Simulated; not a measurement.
Values are calculated unless marked as measured or tabulated.
Polarisability of the francium ion Fr+, [Rn], at imaginary frequency. Code: a radial shooting solver on a logarithmic mesh with Libxc functionals. Model: scalar-relativistic Kohn-Sham, LDA (Slater exchange, VWN5 correlation), spin-unpolarised, spherical densities, finite nucleus; Fermi nuclear charge, rms radius 5.6951 fm. Response by self-consistent Sternheimer equations with the Hartree and adiabatic LDA kernel, the relativistic mass of each level held fixed and spin-orbit coupling left out.

| w (hartree) | alpha1(iw) (bohr^3) | alpha2(iw) (bohr^5) |
|---|---|---|
| 0.00266 | 20.49 | 126.0 |
| 0.0143 | 20.48 | 125.9 |
| 0.0360 | 20.42 | 125.6 |
| 0.0697 | 20.22 | 124.7 |
| 0.118 | 19.72 | 122.4 |
| 0.186 | 18.71 | 117.5 |
| 0.280 | 16.91 | 108.4 |
| 0.413 | 14.21 | 93.75 |
| 0.605 | 10.85 | 73.81 |
| 0.892 | 7.437 | 51.44 |
| 1.35 | 4.593 | 31.08 |
| 2.12 | 2.568 | 15.96 |
| 3.59 | 1.251 | 6.731 |
| 6.94 | 0.4658 | 2.123 |
| 17.5 | 0.1077 | 0.3783 |

Static values: alpha1 = 20.49 bohr^3 (3.037 angstrom^3; uncoupled 34.83), alpha2 = 126.0 bohr^5, alpha3 = 1598 bohr^7. C6 = 211.8, C8 = 6816, triple-dipole C9 = 3090 atomic units. One-pole (London) frequency 4 C6 / (3 alpha1^2) = 0.672 hartree, against 0.647 for minus the highest occupied eigenvalue.

Run time: the calculation behind this took 1.1 s on one thread (processor not recorded).
